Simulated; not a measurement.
Correlation energies from several functionals, in hartree. Species: Ag [Kr] 4d10 5s1; Tc+ [Kr] 4d5 5s1; Bk4+ [Rn] 5f7. Method: non-relativistic Kohn-Sham, PBE, spin-polarised, spherical densities, point nucleus; computed with a radial shooting solver on a logarithmic mesh with Libxc functionals. Every spin shell is full or empty, so the densities are truly spherical. Functionals are evaluated on that one density, not self-consistently.

functional	Ag	Tc+	Bk4+
PW92	-4.4414	-3.8810	-10.085
PZ	-4.4389	-3.8727	-10.089
Wigner	-2.4918	-2.0915	-4.9893
PBE	-2.4726	-2.1176	-6.0073
LYP	-2.3649	-2.0317	-5.1600
P86	-2.8016	-2.4006	-6.7317
AM05	-4.1330	-3.6064	-9.5448
OP (B88)	-2.2945	-1.9626	-5.0867
revTPSS	-2.5046	-2.1422	-6.0466
r2SCAN	-2.4898	-2.1350	-6.0659
Tao-Mo	-2.3864	-2.0352	-5.8939

Run times: 3 timed runs behind this took 0.14 to 0.23 s of wall time each, on one thread (processor not recorded).
